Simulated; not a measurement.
Species: La34+. Configuration: [Ar] 3d5 (the NIST ground configuration). All-electron calculation, Dirac Kohn-Sham, exchange-only PBE, spin-unpolarised, spherical densities, finite nucleus; open shells fill j = l - 1/2 first; Fermi nuclear charge, rms radius 4.855 fm. Program: a radial shooting solver on a logarithmic mesh with Libxc functionals.

Normalised radial functions P(r) = r R(r) (large component), r in bohr:

r,2p1/2,2p3/2,3d3/2
0.001097,0.0236,0.0060,0.0000
0.001227,0.0270,0.0075,0.0000
0.001373,0.0310,0.0093,0.0001
0.001523,0.0353,0.0113,0.0001
0.001703,0.0407,0.0140,0.0001
0.001905,0.0471,0.0174,0.0001
0.002131,0.0545,0.0215,0.0002
0.002365,0.0627,0.0261,0.0002
0.002645,0.0729,0.0323,0.0003
0.002958,0.0851,0.0398,0.0003
0.003283,0.0983,0.0484,0.0004
0.003672,0.1151,0.0596,0.0006
0.004107,0.1350,0.0733,0.0008
0.004557,0.1568,0.0887,0.0010
0.005097,0.1843,0.1087,0.0014
0.005701,0.2169,0.1331,0.0018
0.006377,0.2553,0.1625,0.0024
0.007075,0.2971,0.1953,0.0032
0.007914,0.3498,0.2375,0.0043
0.008852,0.4116,0.2880,0.0057
0.009822,0.4782,0.3435,0.0075
0.01099,0.5612,0.4140,0.0101
0.01229,0.6573,0.4970,0.0135
0.01363,0.7594,0.5867,0.0176
0.01525,0.8844,0.6983,0.0235
0.01706,1.0260,0.8269,0.0313
0.01908,1.1847,0.9734,0.0416
0.02117,1.3476,1.1261,0.0540
0.02368,1.5389,1.3084,0.0712
0.02649,1.7450,1.5082,0.0936
0.02939,1.9468,1.7074,0.1201
0.03287,2.1711,1.9331,0.1562
0.03677,2.3964,2.1651,0.2019
0.0408,2.5995,2.3797,0.2546
0.04563,2.8021,2.6011,0.3245
0.05104,2.9771,2.8014,0.4100
0.05709,3.1119,2.9681,0.5129
0.06335,3.1903,3.0812,0.6254
0.07085,3.2138,3.1461,0.7654
0.07925,3.1656,3.1417,0.9244
0.08794,3.0525,3.0690,1.0870
0.09836,2.8579,2.9148,1.2743
0.11,2.5948,2.6860,1.4676
0.1221,2.3010,2.4162,1.6441
0.1365,1.9494,2.0805,1.8200
0.1527,1.5840,1.7196,1.9677
0.1708,1.2289,1.3585,2.0730
0.1895,0.9272,1.0436,2.1208
0.212,0.6480,0.7446,2.1084
0.2371,0.4252,0.4996,2.0242
0.2631,0.2700,0.3244,1.8830
0.2943,0.1536,0.1894,1.6720
0.3292,0.0801,0.1017,1.4164
0.3653,0.0402,0.0525,1.1589
0.4086,0.0172,0.0233,0.8830
0.457,0.0066,0.0092,0.6310
0.5111,0.0022,0.0032,0.4197
0.5672,0.0007,0.0011,0.2674
0.6344,0.0002,0.0003,0.1508
0.7096,0.0000,0.0001,0.0768
0.7873,0.0000,0.0000,0.0371
0.8806,0.0000,0.0000,0.0150

2p1/2: eigenvalue -7373.6 eV, 0 radial nodes, <r> = 0.0894 bohr, 90 % of the charge inside 0.147 bohr. 2p3/2: eigenvalue -6956.2 eV, 0 radial nodes, <r> = 0.0954 bohr, 90 % of the charge inside 0.155 bohr. 3d3/2: eigenvalue -2229.8 eV, 0 radial nodes, <r> = 0.236 bohr, 90 % of the charge inside 0.364 bohr.

Cost: the calculation behind this took 0.06 s of wall time on one thread (processor not recorded).
